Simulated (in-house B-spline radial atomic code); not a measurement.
The outermost shell (largest non-relativistic mean radius) with and without relativity; Dirac values are averaged over j. Computed with a radial B-spline atomic code at the basis-set limit: non-relativistic Hartree-Fock and Dirac-Hartree-Fock, averages of the configuration (point nuclei without relativity, finite nuclei with it).

For ions that NIST doesn't list, the configuration is carried over from the isoelectronic series.

```csv
ion,configuration,outermost shell,radius non-relativistic (bohr),radius Dirac (bohr),radius change (%),level non-relativistic (eV),level Dirac (eV),spin-orbit splitting (eV)
Li2+,1s1,1s,0.5,0.49992,-0.015975,-122.451,-122.47,-
Mg2+,[He] 2s2 2p6,2s,0.69036,0.68867,-0.24558,-121.987,-122.36,-
Si2+,[Ne] 3s2,?,?,?,?,?,?,?
Co2+,[Ar] 3d7,3d,0.99706,1.0016,0.45555,-36.562,-36.295,0.21386
Ni2+,[Ar] 3d8,3d,0.94582,0.95012,0.45466,-38.322,-38.031,0.27476
Cs2+,[Kr] 4d10 5s2 5p5,?,?,?,?,?,?,?
Ba2+,[Kr] 4d10 5s2 5p6,5p,1.9262,1.9028,-1.2135,-35.971,-36.227,2.303
Pm2+,[Xe] 4f5,5p,1.7357,1.6947,-2.3615,-40.288,-41.338,3.5231
Ir2+,[Xe] 4f14 5d7,5d,1.5805,1.6079,1.7358,-31.128,-30.013,1.3233
Pb2+,[Xe] 4f14 5d10 6s2,6s,2.5062,2.2338,-10.869,-26.317,-30.173,-
Sg2+,[Rn] 5f14 6d3 7s1,?,?,?,?,?,?,?
Og2+,[Rn] 5f14 6d10 7s2 7p4,7p,2.5942,2.407,-7.2168,-26.249,-28.607,12.707
```

Problem. Fill in the row of Si2+.

Solution. outermost shell: 3s; radius non-relativistic (bohr): 1.9863; radius Dirac (bohr): 1.982; radius change (%): -0.21323; level non-relativistic (eV): -32.163; level Dirac (eV): -32.23.

Problem. Fill in the row of Cs2+.

Solution. outermost shell: 5p; radius non-relativistic (bohr): 2.021; radius Dirac (bohr): 1.9971; radius change (%): -1.1785; level non-relativistic (eV): -33.530; level Dirac (eV): -33.753; spin-orbit splitting (eV): 1.9342.

Problem. Fill in the row of Sg2+.

Solution. outermost shell: 7s; radius non-relativistic (bohr): 3.3598; radius Dirac (bohr): 2.7435; radius change (%): -18.341; level non-relativistic (eV): -19.252; level Dirac (eV): -24.379.

Time and hardware: 24 timed runs behind this took 0.01 to 2.4 s of wall time each (median 0.15 s), on one thread (processor not recorded).
